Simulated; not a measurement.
Sm4+, configuration [Xe] 4f3.5 5f0.5 (fractional occupations, a model configuration). Method: scalar-relativistic Kohn-Sham, r2SCAN, spin-unpolarised, spherical densities, finite nucleus; meta-GGA in the generalised Kohn-Sham scheme; Fermi nuclear charge, rms radius 5.0819 fm; computed with a radial shooting solver on a logarithmic mesh with Libxc functionals.

Normalised radial functions P(r) = r R(r), r in bohr:

r              4s       4d      4f
0.001097   0.1054   0.0000  0.0000
0.001277   0.1192   0.0000  0.0000
0.001487   0.1345   0.0000  0.0000
0.001731   0.1515   0.0000  0.0000
0.002015   0.1701   0.0001  0.0000
0.002346   0.1903   0.0001  0.0000
0.002731   0.2121   0.0001  0.0000
0.003179   0.2353   0.0002  0.0000
0.003701   0.2594   0.0003  0.0000
0.004309   0.2842   0.0004  0.0000
0.005016   0.3087   0.0006  0.0000
0.005839   0.3321   0.0010  0.0000
0.006798   0.3530   0.0015  0.0000
0.007914   0.3696   0.0022  0.0000
0.009287   0.3801   0.0034  0.0000
0.01081    0.3807   0.0052  0.0000
0.01259    0.3692   0.0077  0.0001
0.01465    0.3422   0.0116  0.0001
0.01706    0.2966   0.0171  0.0002
0.01986    0.2297   0.0253  0.0003
0.02312    0.1399   0.0369  0.0006
0.02691    0.0275   0.0535  0.0010
0.03133   -0.1041   0.0766  0.0017
0.03648   -0.2472   0.1083  0.0029
0.04246   -0.3893   0.1508  0.0048
0.04943   -0.5122   0.2061  0.0080
0.05755   -0.5934   0.2760  0.0132
0.067     -0.6085   0.3605  0.0212
0.07799   -0.5361   0.4576  0.0338
0.0908    -0.3647   0.5615  0.0526
0.1057    -0.1007   0.6617  0.0804
0.1231     0.2252   0.7422  0.1201
0.1433     0.5551   0.7822  0.1749
0.1668     0.8108   0.7584  0.2478
0.1942     0.9101   0.6492  0.3406
0.226      0.7927   0.4416  0.4531
0.2631     0.4462   0.1394  0.5817
0.3063    -0.0773  -0.2327  0.7195
0.3566    -0.6682  -0.6297  0.8561
0.4151    -1.1842  -0.9903  0.9768
0.4833    -1.5013  -1.2524  1.0669
0.5626    -1.5578  -1.3704  1.1106
0.655     -1.3778  -1.3324  1.1003
0.7625    -1.0545  -1.1648  1.0381
0.8877    -0.6996  -0.9187  0.9334
1.033     -0.4007  -0.6535  0.8000
1.213     -0.1891  -0.4073  0.6449
1.412     -0.0785  -0.2317  0.4980
1.644     -0.0270  -0.1161  0.3618
1.913     -0.0076  -0.0504  0.2448
2.228     -0.0017  -0.0186  0.1528
2.593     -0.0003  -0.0056  0.0865
3.019     0.0000  -0.0013  0.0437
3.514     0.0000  -0.0002  0.0194
4.091     0.0000  0.0000  0.0074
4.763     0.0000  0.0000  0.0023
5.545     0.0000  0.0000  0.0006
6.455     0.0000  0.0000  0.0001
7.515     0.0000  0.0000  0.0000
8.748     0.0000  0.0000  0.0000
10.18     0.0000  0.0000  0.0000
11.86      0.0000  0.0000  0.0000

4s: eigenvalue -399.39 eV, 3 radial nodes at r = 0.0278, 0.111, 0.300 bohr, <r> = 0.577 bohr, 90 % of the charge inside 0.826 bohr. 4d: eigenvalue -190.29 eV, 1 radial node at r = 0.279 bohr, <r> = 0.661 bohr, 90 % of the charge inside 0.989 bohr. 4f: eigenvalue -57.923 eV, 0 radial nodes, <r> = 0.824 bohr, 90 % of the charge inside 1.36 bohr.

The calculation behind this needed 0.11 s (wall time) on one thread (processor not recorded).
